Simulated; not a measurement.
Reactions of Cl$_{2}$HIn (`[Cl][InH][Cl]`).

Computed with an electronic-structure code on PBE0-D4/def2-TZVP structures; ΔE is electronic, products minus reactants. CCSD(T)/CBS is the MP2 limit (def2-TZVPP, def2-QZVPP) plus CCSD(T) − MP2 in def2-TZVPP, frozen cores. This one scheme is used for every species, atoms too. DFT in def2-TZVPP. B3LYP here is the variant with VWN-RPA as its local correlation; programs differ in this. Open shells (•) are unrestricted, without spin–orbit coupling. Spin–orbit coupling would lower the free atoms: a little for Cl. Elements past krypton have def2 core potentials. For Br, Ge, Hf, In, Se outer-core shells are correlated without core-valence functions, so the limit isn't a true one: a few kJ/mol of doubt a bond, and 10 to 20 or more in all where bonds break to atoms. Scalar relativity is left out up to krypton. One conformer a species, not always the lowest.

```csv
reaction,CCSD(T)/CBS(def2) (eV)
`[Cl][InH][Cl]` + `C[SeH]` → `C[Se][InH][Cl]` + HCl,-0.01
`[Cl][InH][Cl]` + H₂Se → `[Cl][InH][SeH]` + HCl,0.01
`[Cl][InH][Cl]` + `[NH2][GeH2][CH]=S` → `[NH2][In]([Cl])[Cl]` + `S=[CH][GeH3]`,-0.06
`[Cl][InH][Cl]` → Cl• + `[Cl][InH]`•,4.15
`[Cl][InH][Cl]` + H₂ → `[Cl][InH2]` + HCl,?
`[Cl][InH][Cl]` + ethylmethylamine → `CC[N](C)[InH][Cl]` + HCl,0.98
`[Cl][InH][Cl]` + NH₃ → `[NH2][InH][Cl]` + HCl,?
`[Cl][InH][Cl]` + `N[SiH](F)Br` → `[Cl][InH2]` + `N[Si](F)(Cl)Br`,?
`[Cl][InH][Cl]` + H–F → `[F][InH][Cl]` + HCl,0.60
`[Cl][InH][Cl]` + `CC[N](C)[Hf]([OH])([OH])[F]` → `CC[N](C)[InH][Cl]` + `[OH][Hf]([OH])([F])[Cl]`,-0.10
```

Question: Fill in the missing values. (Best estimate.)

Answer: Computed: `[Cl][InH][Cl]` + H₂ → `[Cl][InH2]` + HCl: +1.03 eV; `[Cl][InH][Cl]` + NH₃ → `[NH2][InH][Cl]` + HCl: +1.03 eV; `[Cl][InH][Cl]` + `N[SiH](F)Br` → `[Cl][InH2]` + `N[Si](F)(Cl)Br`: +0.22 eV.

Largest T1 diagnostic: 0.018, for `[Cl][InH]`•.

Wall times of runs on species here (2 to 18 atoms): PBE0-D4/def2-TZVPP single point (22 runs), 0.05 to 12 s each on 2 to 4 threads, plus one NVIDIA H100 GPU for 2 of the runs; PBE0-D4/def2-TZVP vibrational analysis (19 runs), 0.15 s to 2.7 min each on 2 to 4 threads. They ran on various AMD EPYC and Arm Neoverse processors (where recorded). Some hosts and some GPUs were shared, so the times are rough. The program was a development build.
